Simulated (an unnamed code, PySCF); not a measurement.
Gas-phase reaction 2 R1 → P1, each structure at its B3LYP-D3(BJ)/def2-TZVP stationary point, reached from a drawn start (curvature not checked).
P1, C2H8O2 (SMILES CO.CO) (charge 0, multiplicity 1, Z-matrix in Å and degrees):
```
O
H 1 0.9627
C 1 1.4293 2 109.15
H 3 1.0878 1 106.62 2 178.90
H 3 1.0931 4 108.58 1 120.47
H 3 1.0932 4 108.93 5 119.31
H 1 1.8870 2 114.74 3 117.75
O 7 0.9707 1 168.38 2 -130.25
C 8 1.4145 7 108.42 1 -99.67
H 9 1.0904 8 107.55 7 178.78
H 9 1.0969 10 108.16 8 -121.49
H 9 1.0973 10 108.10 11 -116.98
```
R1: CH4O (SMILES CO), charge 0, multiplicity 1.

```json
[
 {"level": "HF/aug-cc-pVQZ", "reaction energy (kcal/mol)": "-3.06", "minus MP2/CBS(aug-cc-pVTZ, aug-cc-pVQZ) + ΔCCSD(T)/aug-cc-pVTZ": "2.76"},
 {"level": "BLYP/def2-TZVPPD", "reaction energy (kcal/mol)": "-3.92", "minus MP2/CBS(aug-cc-pVTZ, aug-cc-pVQZ) + ΔCCSD(T)/aug-cc-pVTZ": "1.90"},
 {"level": "BLYP-D3(BJ)/def2-TZVPPD", "reaction energy (kcal/mol)": "-5.65", "minus MP2/CBS(aug-cc-pVTZ, aug-cc-pVQZ) + ΔCCSD(T)/aug-cc-pVTZ": "0.17"},
 {"level": "r2SCAN/def2-TZVPPD", "reaction energy (kcal/mol)": "-5.58", "minus MP2/CBS(aug-cc-pVTZ, aug-cc-pVQZ) + ΔCCSD(T)/aug-cc-pVTZ": "0.24"},
 {"level": "r2SCAN-D4/def2-TZVPPD", "reaction energy (kcal/mol)": "-5.95", "minus MP2/CBS(aug-cc-pVTZ, aug-cc-pVQZ) + ΔCCSD(T)/aug-cc-pVTZ": "-0.13"},
 {"level": "B97M-V/def2-TZVPPD", "reaction energy (kcal/mol)": "-5.45", "minus MP2/CBS(aug-cc-pVTZ, aug-cc-pVQZ) + ΔCCSD(T)/aug-cc-pVTZ": "0.37"},
 {"level": "B3LYP-D3(BJ)/def2-TZVPPD", "reaction energy (kcal/mol)": "-5.88", "minus MP2/CBS(aug-cc-pVTZ, aug-cc-pVQZ) + ΔCCSD(T)/aug-cc-pVTZ": "-0.06"},
 {"level": "B3LYP-D4/def2-TZVPPD", "reaction energy (kcal/mol)": "-5.87", "minus MP2/CBS(aug-cc-pVTZ, aug-cc-pVQZ) + ΔCCSD(T)/aug-cc-pVTZ": "-0.06"},
 {"level": "PBE0-D3(BJ)/def2-TZVPPD", "reaction energy (kcal/mol)": "-5.88", "minus MP2/CBS(aug-cc-pVTZ, aug-cc-pVQZ) + ΔCCSD(T)/aug-cc-pVTZ": "-0.06"},
 {"level": "BHLYP-D3(BJ)/def2-TZVPPD", "reaction energy (kcal/mol)": "-5.98", "minus MP2/CBS(aug-cc-pVTZ, aug-cc-pVQZ) + ΔCCSD(T)/aug-cc-pVTZ": "-0.16"},
 {"level": "CAM-B3LYP-D3(BJ)/def2-TZVPPD", "reaction energy (kcal/mol)": "-6.19", "minus MP2/CBS(aug-cc-pVTZ, aug-cc-pVQZ) + ΔCCSD(T)/aug-cc-pVTZ": "-0.37"},
 {"level": "MP2/CBS(aug-cc-pVTZ, aug-cc-pVQZ)", "reaction energy (kcal/mol)": "-5.84", "minus MP2/CBS(aug-cc-pVTZ, aug-cc-pVQZ) + ΔCCSD(T)/aug-cc-pVTZ": "-0.02"},
 {"level": "CCSD/aug-cc-pVDZ", "reaction energy (kcal/mol)": "-5.88", "minus MP2/CBS(aug-cc-pVTZ, aug-cc-pVQZ) + ΔCCSD(T)/aug-cc-pVTZ": "-0.06"},
 {"level": "MP2/CBS(aug-cc-pVTZ, aug-cc-pVQZ) + ΔCCSD(T)/aug-cc-pVTZ", "reaction energy (kcal/mol)": "-5.82", "minus MP2/CBS(aug-cc-pVTZ, aug-cc-pVQZ) + ΔCCSD(T)/aug-cc-pVTZ": "0.00"}
]
```

 The comparison column counts from a level with limits of its own.

P less R. No zero-point or thermal terms. One arrangement of each flexible species, with no search for the lowest. No counterpoise correction.

Cores are frozen in the correlated methods. CBS: X⁻³ extrapolation of the correlation energy, Hartree–Fock from the larger set.

The values were computed with the unnamed code (Gaussian basis) for Hartree–Fock, density functionals and correlated methods; PySCF for the D3/D4 terms. Each number belongs to the level named beside it.

The unnamed code is an electronic-structure program.
